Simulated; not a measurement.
Bonds to the group Y in Y-Te(OH). Gas-phase values, no solvent. Each species was relaxed from one start; no search for lower structures was made at this level. In the def2 sets, heavy atoms carry core potentials. Strings in code marks are SMILES.

The HOMO–LUMO gap from two functionals at the same geometries (B3LYP-D3(BJ)/def2-SVP), both: PBE-D3(BJ)/def2-TZVP and CAM-B3LYP-D3(BJ)/def2-TZVP.

```tsv
species	CAM-B3LYP-D3(BJ)/def2-TZVP (eV)
Y = isopropyl	6.71
Y = n-butyl	6.70
Y = tert-butyl (`[Te](C(C)(C)C)O` (C–C–Te–O torsion 58°, C–Te–O–H torsion 94°))	6.68
Y = vinyl (`C=C[Te]O` (C–C–Te–O torsion -3°, C–Te–O–H torsion -87°))	6.48
Y = benzyl (`O[Te]Cc1ccccc1`)	6.63
Y = 2,2,2-trifluoroethyl (`O[Te]CC(F)(F)F` (H–O–Te–C torsion -81°, O–Te–C–C torsion 80°))	6.86
```

What does PBE-D3(BJ)/def2-TZVP give for each?


- Y = isopropyl: 2.44
- Y = n-butyl: 2.43
- Y = tert-butyl (`[Te](C(C)(C)C)O` (C–C–Te–O torsion 58°, C–Te–O–H torsion 94°)): 2.41
- Y = vinyl (`C=C[Te]O` (C–C–Te–O torsion -3°, C–Te–O–H torsion -87°)): 2.31
- Y = benzyl (`O[Te]Cc1ccccc1`): 2.41
- Y = 2,2,2-trifluoroethyl (`O[Te]CC(F)(F)F` (H–O–Te–C torsion -81°, O–Te–C–C torsion 80°)): 2.54
Over these rows, drawn at random from the members with no instability flagged (it was tested for open shells, ions and some series alone), PBE minus CAM-B3LYP-D3(BJ): mean -4.25 eV, from -4.32 eV to -4.17 eV.
